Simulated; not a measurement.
Reactions of CH₇AlGe (`[AlH2][CH2][GeH3]`).

Program: an electronic-structure code. Geometries: PBE0-D4/def2-TZVP. ΔE: electronic, gas phase. CCSD(T)/CBS is the MP2 limit (def2-TZVPP, def2-QZVPP) plus CCSD(T) − MP2 in def2-TZVPP, frozen cores. This one scheme is used for every species. Elements past krypton have def2 core potentials. For Ge, In outer-core shells are correlated without core-valence functions, which leaves a few kJ/mol of doubt a bond. Scalar relativity is left out up to krypton. One conformer a species, not always the lowest. Close contacts that the SMILES don't draw, and that count in the energies: Al···F 2.03 Å in `N[SiH](F)[CH2][AlH2]`; Cl···Al 2.53 Å in `[AlH2][SiH2][SiH2]Cl`.

(1) Order these by ΔE at CCSD(T)/CBS, lowest first. (Estimate.)
A. `[AlH2][CH2][GeH3]` + `N=C(N)O` → `N=C(O)[NH][AlH2]` + `[CH3][GeH3]`
B. `[AlH2][CH2][GeH3]` + `NC[CH2][GeH3]` → `[AlH2][CH2][CH2][GeH3]` + `N[CH2][GeH3]`
C. `[AlH2][CH2][GeH3]` + `N[SiH2][SiH2]Cl` → `[AlH2][SiH2][SiH2]Cl` + `N[CH2][GeH3]`
D. `[AlH2][CH2][GeH3]` + `C[SiH](N)CN` → `C[SiH](N)[CH2][AlH2]` + `N[CH2][GeH3]`
E. `[AlH2][CH2][GeH3]` + `[SiH3]N[SiH3]` → `[SiH3][N]([SiH3])[GeH3]` + `[CH3][AlH2]`
F. `[AlH2][CH2][GeH3]` → `[CH3][AlH][GeH3]`
G. `[AlH2][CH2][GeH3]` + `[Cl][InH2]` → `[Cl][GeH3]` + `[AlH2][CH2][InH2]`
H. `[AlH2][CH2][GeH3]` + `N[SiH2]F` → `N[SiH](F)[CH2][AlH2]` + GeH₄

Largest T1 diagnostic: 0.014, for `N=C(O)[NH][AlH2]`.

Answers

(1) A (-102.8 kJ/mol), H (-47.2 kJ/mol), F (-33.6 kJ/mol), E (-16.5 kJ/mol), D (-0.8 kJ/mol), B (+45.8 kJ/mol), G (+55.6 kJ/mol), C (+107.2 kJ/mol).

Wall times of runs on species here (4 to 15 atoms): PBE0-D4/def2-TZVPP single point (21 runs), 0.7 to 5.5 s each; PBE0-D4/def2-TZVP relaxation (21 runs), 2.5 s to 2.6 min each; MP2/def2-QZVPP single point (16 runs), 6 to 49 s each; PBE0-D4/def2-TZVP vibrational analysis (16 runs), 5.5 s to 5 min each. They ran on 2 to 4 threads of various AMD EPYC, Arm Neoverse and Intel Xeon processors (where recorded). Some hosts were shared with other jobs. The program was a development build.
